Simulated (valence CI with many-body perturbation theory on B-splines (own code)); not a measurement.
**Lr XC: key properties**

Method: configuration interaction combined with many-body perturbation theory (CI+MBPT): four valence electrons over a frozen Dirac-Fock core [Ne], radial functions for each j: 9 s, 9 p, 8 d, 6 f, 3 g, 1 h, with the one-electron correlation potential Σ1, the two-electron term Σ2, the three-electron term Σ3, Breit, model QED; selected CI, second order for the rest, scaled by the run's own slope (own B-spline code, finite nucleus).

The last digits are not significant, and no measured levels were compared; by estimate large intervals hold to a few tenths of a per cent, small ones and those within an open d or f shell to about a per cent.

Levels are named by their leading jj configuration (3d3/2^4 stands for four electrons in 3d with j = 3/2), which in mixed levels can hold well under half, so a name can repeat and another be missing.

Rates and lifetimes use the calculated energies. Strong lines usually hold to 10 to 20 %, long lifetimes can be off by a factor of two.

Task: What is the ground level?

Result: (3s^2 3p1/2^2) J=0, composition 67 % 3s²3p² ³P + 33 % 3s²3p² ¹S.

Task: What is the ionisation energy?

Result: 15349 eV; NIST lists 15300 ± 300 eV (theoretical).

Task: Where does the other parity begin?

Result: At (3s 3p1/2^2 3p3/2) J=2, 2163.5 eV.

Task: How well does LS coupling describe the low levels?

Result: Among the lowest 20 levels the leading LS term, summed over configurations, holds 58 % on average. For single configurations the figures are 53 % in LS and 91 % in jj coupling. Terms mix most in the J = 2 level at 2925.9 eV, where the leading one holds 26 %.

Task: Name the longest-lived excited levels whose lifetime is computed, and their main decay.

Result: (3s^2 3p1/2 3p3/2) J=2 at 1878.3 eV lives 313 ps, mostly by E2 to (3s^2 3p1/2^2) J=0.

The run behind this needed 25 s on one thread of Arm Neoverse V2. The host was shared, so the time is rough.
